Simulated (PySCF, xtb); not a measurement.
C3H8OSi2, SMILES [Si@@H]1(OC)C=C[SiH2]1.

GFN2-xTB (xtb) at its own geometry gives an orbital gap of 3.26 eV and a dipole moment of 1.56 D.

Geometry optimised at B3LYP-D3(BJ)/def2-SVP. The structure was generated by enumeration; whether it is a known compound was not checked. Other conformers were not sampled.

### Question
What does B3LYP/def2-TZVP (PySCF) give? (The exact figures need the calculation; the answer reports its results.)

### Answer
gap 6.28 eV (levels -7.25 and -0.97 eV), dipole 1.24 D.
